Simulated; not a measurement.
Geometry optimisation, RKS PBE-D4/6-31G.

The input (input.yaml):

```yaml
crystal:
  periodic: [false, false, false]
  atoms:
    - { symbol: B, position_ang: [-0.0213, 2.0028, 1.0196] }
    - { symbol: Al, position_ang: [-0.268, 0.0253, 1.3841] }
    - { symbol: Cl, position_ang: [-0.7226, -0.6812, 3.42] }
    - { symbol: B, position_ang: [0.0146, -1.3154, -0.1643] }
    - { symbol: C, position_ang: [0.0065, -2.87687, 0.08622] }
    - { symbol: H, position_ang: [-0.1859, 2.8429, 1.8861] }
    - { symbol: H, position_ang: [0.1845, 2.4234, -0.0855] }
    - { symbol: H, position_ang: [0.3162, -0.89924, -1.22476] }
    - { symbol: H, position_ang: [-1.03238, -3.08877, 0.46197] }
    - { symbol: H, position_ang: [0.73538, -3.12811, 0.87454] }
    - { symbol: H, position_ang: [0.23132, -3.38158, -0.84068] }
basis:
  gaussian: { orbitals: "6-31G" }
hamiltonian:
  xc: pbe
  dispersion: d4
relax:
  f_tol: 0.015
  max_steps: 40
output:
  orbitals: {}
```

Command:

```bash
$ dft run input.yaml --threads 1 --pin off --max-ram 2048MiB --backend cpu --events-out ev --progress --plain --runs-dir out
```

Task: Where does it end, and by what steps?

Result: The forces met the threshold. The force dipped under the threshold on the way, but the program's further checks kept it going. Limits of this set-up: no polarisation functions. After 34 steps the energy has fallen by 0.638 eV; Cl3 moved furthest, 1.87 Å.

| step | energy less start (eV) | largest force component (eV/Å) | accepted |
| --- | --- | --- | --- |
| 0 | 0.0000 | 1.852 | yes |
| 2 | -0.3935 | 0.121 | yes |
| 4 | -0.4109 | 0.188 | yes |
| 6 | -0.4205 | 0.102 | yes |
| 8 | -0.4315 | 0.214 | yes |
| 10 | -0.4512 | 0.437 | yes |
| 12 | -0.4717 | 0.360 | yes |
| 14 | -0.5164 | 0.324 | yes |
| 16 | -0.5698 | 0.398 | yes |
| 18 | -0.5835 | 0.485 | no |
| 20 | -0.6194 | 0.055 | yes |
| 22 | -0.5959 | 0.497 | no |
| 24 | -0.6339 | 0.031 | yes |
| 26 | -0.6363 | 0.060 | yes |
| 28 | -0.6371 | 0.092 | no |
| 30 | -0.6368 | 0.069 | no |
| 32 | -0.6380 | 0.010 | yes |
| 34 | -0.6382 | 0.013 | yes |

```xyz
11
Properties=species:S:1:pos:R:3
B 0.274 2.106 1.250
Al -0.592 0.174 1.012
Cl -2.257 -0.109 2.518
B -0.358 -1.550 -0.243
C 0.418 -2.850 0.156
H 1.207 2.306 1.992
H -0.144 3.070 0.651
H -0.942 -1.549 -1.308
H -0.379 -3.541 0.525
H 1.155 -2.762 0.970
H 0.876 -3.371 -0.706
```

Run time: 2.1 min on 1 thread of Arm Neoverse V2 (shared host), peak memory 0.16 GiB.
